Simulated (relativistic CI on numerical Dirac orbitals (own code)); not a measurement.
**Es3+ (5f10) in a crystal field**

Calculated by Dirac-Coulomb-Breit CI, KLI orbitals optimised for each configuration, QED by a radiative potential, one configuration in a parametric crystal field, unscaled Slater integrals (own radial code). With so little scaling, terms lie 10 to 35 % too far apart, which can change the order of excited levels.

Field parameters in Wybourne normalisation; cubic f-shell fields have B⁴₄ = √(5/14) B⁴₀ and B⁶₄ = −√(7/2) B⁶₀. The field is a parameter set, without covalency.

S and J are read from ⟨S²⟩ = S(S + 1) and ⟨J²⟩ = J(J + 1) of each level; they are not fictitious spins.

Oh, B40 = -3580, B60 = -1270 cm⁻¹, the lowest 16 levels:

```
E (cm⁻¹)  Degeneracy  Irrep     S     J
     0.0           3     T2  1.84  8.00
     157           2      E  1.83  8.00
     340           3     T2  1.83  7.99
     360           3     T1  1.83  8.00
     656           1     A1  1.82  7.99
     927           3     T1  1.82  7.99
     970           2      E  1.82  7.99
   10724           2      E  1.92  6.97
   10726           3     T1  1.92  6.99
   10767           3     T2  1.92  6.99
   10816           1     A2  1.93  7.00
   10961           3     T1  1.91  6.93
   11076           3     T2  1.92  6.99
   13875           3     T2  1.53  5.27
   13947           3     T1  1.49  5.13
   14026           2      E  1.49  5.06
```

C2v, B20 = 1690, B22 = -660, B40 = 220, B42 = -1060, B44 = -760, B60 = 1890, B62 = 430, B64 = -1380, B66 = 190 cm⁻¹, the lowest 16 levels:

```tsv
E (cm⁻¹)	Degeneracy	S	J
0.0	1	1.84	8.00
2.7	1	1.84	8.00
188	1	1.83	8.00
238	1	1.83	8.00
276	1	1.83	8.00
313	1	1.83	8.00
344	1	1.83	8.00
345	1	1.83	8.00
376	1	1.83	8.00
416	1	1.83	8.00
640	1	1.82	8.00
671	1	1.82	8.00
694	1	1.82	8.00
751	1	1.82	8.00
772	1	1.82	8.00
813	1	1.82	8.00
```

D4h, B20 = 2130, B40 = 740, B44 = 3180, B60 = -30, B64 = -2210 cm⁻¹, the lowest 16 levels:

| E (cm⁻¹) | Degeneracy | Irrep | S | J |
| --- | --- | --- | --- | --- |
| 0.0 | 1 | A1 | 1.84 | 7.99 |
| 39.6 | 2 | E | 1.84 | 7.99 |
| 53.2 | 1 | B1 | 1.84 | 7.99 |
| 77.3 | 1 | A2 | 1.84 | 7.99 |
| 312 | 1 | A1 | 1.83 | 7.99 |
| 394 | 2 | E | 1.83 | 8.00 |
| 427 | 1 | B2 | 1.83 | 8.00 |
| 479 | 1 | B1 | 1.83 | 8.00 |
| 508 | 2 | E | 1.83 | 7.99 |
| 624 | 1 | A2 | 1.82 | 7.99 |
| 956 | 1 | A1 | 1.82 | 8.00 |
| 1017 | 2 | E | 1.82 | 8.00 |
| 1052 | 1 | B2 | 1.81 | 8.00 |
| 10553 | 2 | E | 1.92 | 6.95 |
| 10714 | 1 | B2 | 1.92 | 6.97 |
| 10739 | 1 | A2 | 1.92 | 6.97 |

The next free-ion level lies 10420 cm⁻¹ above the lowest; the field splits the ground level into components whose J stays near 8 as long as their spread is small against that gap.

Levels of this model without a field, named by their leading LS term: 5I_8 0, 5I_7 10420, 3G_5 13695, 5I_6 14659, 3D_2 16819, 5I_5 20157, 5I_4 20545, 5F_4 21689 cm⁻¹.
